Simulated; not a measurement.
Results of a calculation; reference values are marked as such.
The table gives one normalised radial function P(r) = r R(r) of Rf in [Rn] 5f14 6d2 7s2 (r in bohr). Level of theory: scalar-relativistic Kohn-Sham, PBE, spin-polarised, spherical densities, finite nucleus; open shells are filled with parallel spins first (spin-orbit coupling, left out, can overturn this in heavy ions); Fermi nuclear charge, rms radius 5.95 fm (estimated from 0.836 A^(1/3) + 0.57 fm); hard spherical wall at 15 bohr (a radial shooting solver on a logarithmic mesh with Libxc functionals).

r	P
0.0009304	0.0302
0.001291	0.0356
0.001793	0.0410
0.002489	0.0455
0.003455	0.0480
0.004796	0.0465
0.006658	0.0385
0.009242	0.0214
0.01283	-0.0057
0.01795	-0.0396
0.02492	-0.0658
0.0346	-0.0634
0.04803	-0.0152
0.06667	0.0619
0.09256	0.0957
0.1285	0.0142
0.1784	-0.1153
0.2476	-0.0873
0.3437	0.1162
0.4771	0.1630
0.6624	-0.1013
0.9195	-0.2898
1.276	-0.0790
1.772	0.3404
2.46	0.6025
3.415	0.5708
4.74	0.3512
6.58	0.1398
9.134	0.0325
12.68	0.0035

Which n and l does it have? It may be an empty orbital.

Answer. n = 7, l = 0: the number of nodes gives n - l - 1 = 6, the rise at small r (about r^(l+1), flatter next to the nucleus through relativity) gives l, and the extent must fit the shell. The curve is that of 7s down; the table hardly tells the two spins apart. 7s down: eigenvalue -5.240 eV, 6 radial nodes at r = 0.0121, 0.0514, 0.133, 0.288, 0.597, 1.36 bohr, <r> = 3.33 bohr, 90 % of the charge inside 4.95 bohr.

Cost: the calculation behind this took 0.38 s of wall time on one thread (processor not recorded).
